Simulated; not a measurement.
Consider the redistribution: `C[SiH](Br)Br` + `[SiH]Cl` → `C[SiH](Cl)Br` + `[SiH]Br`.

Isolated molecules relaxed with PBE0-D4/def2-TZVP; ΔE leaves out vibrations. CBS: MP2 limit from def2 TZ/QZ plus the TZ coupled-cluster correction, frozen cores. This one scheme is used for every species. Functionals use def2-TZVPP. B3LYP here is the variant with VWN-RPA as its local correlation; programs differ in this. HSE06 is defined as in plane-wave codes. For Br outer-core shells are correlated without core-valence functions, which leaves a few kJ/mol of doubt a bond. Scalar relativity is left out up to krypton.

```csv
level,ΔE (kcal/mol),difference from CCSD(T)/CBS
PBE-D4,-1.7,-0.5
r2SCAN-D4,-1.9,-0.7
r2SCAN0-D4,-1.8,-0.6
ωB97X-V,-1.3,-0.1
BLYP,-1.9,-0.7
r2SCAN,-1.9,-0.7
PBE0,-1.8,-0.6
B3LYP,-1.9,-0.7
HSE06,-1.8,-0.6
LC-ωPBE,-1.3,-0.1
HF/def2-SVP,-2.4,-1.2
MP2/def2-SVP,-2.1,-0.9
CCSD/def2-TZVPP,-1.4,-0.2
SCS-MP2/def2-QZVPP,-1.1,0.1
HF/CBS(def2),-1.8,-0.6
CCSD/CBS(def2),-1.2,0.0
CCSD(T)/CBS,-1.2,0
```

Largest T1 diagnostic among the species: 0.013.

Leaving LDA and LC-ωPBE aside and taking each functional with its dispersion term where it has one, the values spread over 0.6 kcal/mol, from r2SCAN-D4 to ωB97X-V. At CCSD(T), def2-SVP lies −1.0 kcal/mol from the extrapolated value and def2-TZVPP −0.2 kcal/mol.

CCSD(T)/CBS has its own doubt, a few kJ/mol and more with outer-core shells, so smaller differences from it don't rank the levels.

Wall times of runs on species here (3 to 8 atoms): PBE-D4/def2-TZVPP single point (4 runs), 1.1 to 4.1 s each; r2SCAN-D4/def2-TZVPP single point (4 runs), 1.7 to 8.5 s each; PBE0-D4/def2-TZVP relaxation (4 runs), 5.5 to 42 s each; PBE0-D4/def2-TZVP vibrational analysis (4 runs), 11 s to 4.1 min each. They ran on 2 to 4 threads of Intel Xeon Platinum 8488C (where recorded). Some hosts were shared, and the program was a development build.
